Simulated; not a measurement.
Consider the ligand exchange at a B–Se bond: `B[Se]C(C)O` + `SBS` → `BSBS` + `CC(O)[SeH]`.

Calculated with an electronic-structure code (gas phase, PBE0-D4/def2-TZVP geometries, no zero-point term in ΔE). CBS: MP2 limit from def2 TZ/QZ plus the TZ coupled-cluster correction, frozen cores. Functionals use def2-TZVPP. For Se outer-core shells are correlated without core-valence functions, which leaves a few kJ/mol of doubt a bond. Scalar relativity is left out up to krypton. One conformer a species, not always the lowest.

CCSD(T)/CBS gives +34.3 kJ/mol.

(1) Another level gave +34.8 kJ/mol. Which?
A. MP2/def2-TZVPP
B. PBE/def2-TZVPP
C. ωB97X-V/def2-TZVPP
D. HF/def2-TZVPP

Largest T1 diagnostic among the species: 0.015.

Results:

(1) A. MP2/def2-TZVPP 34.8, PBE 40.3, HF/def2-TZVPP 23.5, ωB97X-V 30.6 kJ/mol.

From PBE to PBE0 (25 % exact exchange), in def2-TZVPP and without D4, ΔE moves by −4.3 kJ/mol. In def2-TZVPP, CCSD(T) changes the Hartree–Fock value by +11.1 kJ/mol (the triples alone add +2.1 kJ/mol) and MP2 changes it by +11.3 kJ/mol.

CCSD(T)/CBS has its own doubt, a few kJ/mol and more with outer-core shells, so smaller differences from it don't rank the levels.

Wall times of runs on species here (6 to 12 atoms): PBE0-D4/def2-TZVPP single point (4 runs), 2.2 to 3.7 s each; CCSD(T)/def2-TZVPP single point (4 runs), 14 s to 5.7 min each. They ran on 2 to 4 threads of various Arm Neoverse and Intel Xeon processors (where recorded). Some hosts were shared, so the times are rough. The program was a development build.
